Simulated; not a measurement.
Md44+, 57 electrons, occupied as [Kr] 4d10 4f11.

Calculated with a radial shooting solver on a logarithmic mesh with Libxc functionals: scalar-relativistic Kohn-Sham, SCAN, spin-polarised, spherical densities, finite nucleus; open shells are filled with parallel spins first (spin-orbit coupling, left out, can overturn this in heavy ions); meta-GGA in the generalised Kohn-Sham scheme; Fermi nuclear charge, rms radius 5.89 fm (estimated from 0.836 A^(1/3) + 0.57 fm).

Energy parts (hartree):
| part | energy |
|---|---|
| total | -34492.8946 |
| kinetic | 42607.9185 |
| electron-nucleus | -85295.3807 |
| Hartree | 8685.3048 |
| exchange-correlation | -490.7372 |

Orbitals (lengths in bohr, moments of r in powers of bohr; <r^-3> diverges for s and p1/2):
orbital  occ.  eigenvalue (hartree)      <r^2>  <r^-3>
1s up       1             -5443.568  0.0001987       -
1s down     1             -5443.569  0.0001987       -
2s up       1             -1109.407   0.002926       -
2s down     1             -1109.394   0.002926       -
2p up       3             -900.1938   0.002771   71580
2p down     3             -900.1812   0.002771   71580
3s up       1             -335.0869    0.01870       -
3s down     1             -334.9325    0.01869       -
3p up       3             -277.9132    0.02087   18160
3p down     3             -277.7254    0.02085   18190
3d up       5             -235.4714    0.01752    1832
3d down     5             -235.3043    0.01750    1835
4s up       1             -132.7836    0.08160       -
4s down     1             -132.4603    0.08171       -
4p up       3             -113.5317    0.09581    5347
4p down     3             -113.2341    0.09599    5331
4d up       5             -96.95560     0.1002   516.0
4d down     5             -96.65713     0.1005   514.1
4f up       7             -81.03109    0.08834   124.1
4f down     4             -80.68457    0.08867   123.9

The highest occupied level is 4f down at -2195.5 eV. Spin moment in Bohr magnetons: 3. Summed over all electrons, <r^2> = 3.076 bohr^2, which gives a Langevin (diamagnetic) susceptibility term of -2.44 x 10^-6 cm^3/mol.

Empty levels of this run are not shown, since the potential may be unsettled where no density lies.

The calculation behind this took 0.22 s of wall time on one thread (processor not recorded).
